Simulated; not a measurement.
Species: Sg3+. Configuration: [Rn] 5f14 6d2 7p1 (not the ground configuration). Calculated with a radial shooting solver on a logarithmic mesh with Libxc functionals: Dirac Kohn-Sham, PBEsol, spin-unpolarised, spherical densities, finite nucleus; open shells fill j = l - 1/2 first; Fermi nuclear charge, rms radius 5.97 fm (estimated from 0.836 A^(1/3) + 0.57 fm). Some entries of the table are withheld. Estimate them.

orbital  occ.  eigenvalue (Ry)  r(max) (bohr)
1s1/2       2        -12134.37       0.006084
2s1/2       2        -2402.862        0.03846
2p1/2       2        -2334.660        0.02596
2p3/2       4        -1749.128        0.03693
3s1/2       2        -634.7488         0.1098
3p1/2       2        -602.0797         0.1004
3p3/2       4        -462.3163         0.1218
3d3/2       4        -411.0214        0.09254
3d5/2       6        -385.5328        0.09793
4s1/2       2        -176.6255         0.2432
4p1/2       2        -160.9918         0.2377
4p3/2       4        -122.0700         0.2775
4d3/2       4              (1)         0.2636
4d5/2       6              (2)         0.2742
4f5/2       6        -58.65059         0.2262
4f7/2       8        -56.74635         0.2307
5s1/2       2        -44.49787         0.4888
5p1/2       2        -37.75778         0.4956
5p3/2       4        -27.12498         0.5726
5d3/2       4        -17.28490         0.5984
5d5/2       6        -15.74029         0.6215
6s1/2       2         -8.85210          1.001
6p1/2       2         -6.65802          1.066
6p3/2       4         -4.77493          1.271
5f5/2       6         -4.54609         0.6978
5f7/2       8         -4.27288         0.7124
6d3/2       2         -2.36843          1.594
7s1/2       0         -2.29274          2.309
6d5/2       0         -2.22194          1.679
7p1/2       1         -1.77841          2.631
7p3/2       0         -1.48570          3.107
7d3/2       0         -0.92283            (3)
7d5/2       0         -0.89292            (4)
6f5/2       0         -0.80043          3.550
6f7/2       0         -0.79457          3.598

Answer. 
(1) 4d3/2 eigenvalue (Ry): -97.56253
(2) 4d5/2 eigenvalue (Ry): -90.92715
(3) 7d3/2 r(max) (bohr): 4.289
(4) 7d5/2 r(max) (bohr): 4.451

The calculation behind this took 0.31 s (wall time) on one thread (processor not recorded).
